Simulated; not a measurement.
`N/C(Cl)=N/[SiH3]` + H₂O → `O/C(Cl)=N/[SiH3]` + NH₃  (formal hydrolysis of a C–N bond)

Program: an electronic-structure code. Geometries: PBE0-D4/def2-TZVP. ΔE: electronic, gas phase. CBS: MP2 limit from def2 TZ/QZ plus the TZ coupled-cluster correction, frozen cores. This one scheme is used for every species. Double bonds are as drawn, so ΔE can hold a change between cis and trans. Functionals use def2-TZVPP. One conformer a species, not always the lowest.

`N/C(Cl)=N/[SiH3]`:

```xyz
10

N     1.435   -0.407   -1.545
C     0.737   -0.087   -0.442
Cl    1.864    0.461    0.846
N    -0.498   -0.156   -0.304
Si   -1.490    0.215    1.054
H     0.922   -0.701   -2.357
H     2.428   -0.282   -1.587
H    -1.353    1.643    1.450
H    -1.149   -0.644    2.221
H    -2.897   -0.042    0.665
```

H₂O:

Z-matrix (Å, degrees):
```
O
H 1 0.960
H 1 0.960 2 105.1
```

`O/C(Cl)=N/[SiH3]`:

Z-matrix (Å, degrees):
```
Si
N 1 1.734
H 1 1.481 2 107.3
H 1 1.486 2 110.7 3 -119.4
H 1 1.486 2 110.4 3 119.2
C 2 1.242 1 128.5 3 177.9
Cl 6 1.749 2 126.2 1 -0.0
O 6 1.331 2 125.3 1 179.9
H 8 0.968 6 105.9 2 0.0
```

NH₃:

Cartesian coordinates in Å:
```
N -0.010 0.062 0.275
H 0.735 -0.590 0.064
H -0.873 -0.358 -0.046
H 0.148 0.886 -0.292
```

```csv
species,r2SCAN-D4 energy (Eh)
`N/C(Cl)=N/[SiH3]`,-900.28001
H₂O,-76.42324
`O/C(Cl)=N/[SiH3]`,-920.14663
NH₃,-56.54866
```

Problem. Work out ΔE.

Solution. ΔE = (-920.14663) + (-56.54866) − (-900.28001) − (-76.42324) = 0.00796 Eh = +5.0 kcal/mol. CCSD(T)/CBS gives +5.1 kcal/mol.

Problem. What do rigid-rotor, harmonic-oscillator terms from PBE0-D4/def2-TZVP frequencies (298.15 K, 1 bar) make of the CCSD(T)/CBS value? (Estimate.)

Solution. The program gave: ΔZPE = +1.0 kcal/mol, ΔH = +5.5 kcal/mol, ΔS = -20 J/(mol·K), ΔG = +7.0 kcal/mol. Modes under 50 cm⁻¹ make the entropy rough.

Largest T1 diagnostic among the species: 0.013.

Leaving LDA and LC-ωPBE aside and taking each functional with its dispersion term where it has one, the values, not all of them listed here, spread over 1.7 kcal/mol, from B97M-V to revPBE-D4. LDA lies +1.1 kcal/mol from PBE without D4. At CCSD(T), def2-SVP lies −2.7 kcal/mol from the extrapolated value and def2-TZVPP −1.2 kcal/mol.

Wall-clock times of runs on species here (3 to 10 atoms): revPBE-D4/def2-TZVPP single point (4 runs), 0.2 to 1.9 s each; PBE-D4/def2-TZVPP single point (4 runs), 0.25 to 2.8 s each; LC-wPBE/def2-TZVPP single point (3 runs), 0.75 to 2.5 s each; r2SCAN-D4/def2-TZVPP single point (4 runs), 0.45 to 4.8 s each; PBE0-D4/def2-TZVP relaxation (4 runs), 0.8 to 33 s each; PBE0-D4/def2-TZVP vibrational analysis (4 runs), 0.8 s to 2 min each. They ran on 2 to 4 threads of various AMD EPYC and Arm Neoverse processors (where recorded). Some hosts were shared, so the times are rough. The program was a development build.
